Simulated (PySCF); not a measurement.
Ga(H)2(Me)(PH3) (CH8GaP), SMILES P.[GaH2][CH3] (of its parts, which are bonded in the computed structure), neutral, multiplicity 1. Geometry optimised at r2SCAN-D4/def2-SVP. The structure was generated by enumeration; whether it is a known compound was not checked.

Method: r2SCAN-D4/def2-SVP (PySCF).

Harmonic wavenumbers (cm⁻¹): 80, 85, 112, 184, 203, 310, 396, 527, 554, 593, 722, 754, 766, 980, 1110, 1112, 1204, 1434, 1435, 1911, 1921, 2434, 2460, 2464, 3027, 3126, 3139. Rotational constants (GHz): 8.461, 2.601, 2.116; symmetry number 1.

Task: Work out the zero-point energy and the ideal-gas rigid-rotor harmonic-oscillator thermochemistry at 298.15 K and 1 atm.

Result: ZPE = ½ Σ hcν = ½ × 33045 cm⁻¹ = 47.24 kcal/mol. H − E(el) = 52.79 kcal/mol. Entropy in cal/(mol K): translation 40.28, rotation 26.34, vibration 20.26, total 86.88. G − E(el) = 26.89 kcal/mol. Cp = 27.60 cal/(mol K). Modes under 150 cm⁻¹ make the vibrational entropy uncertain.
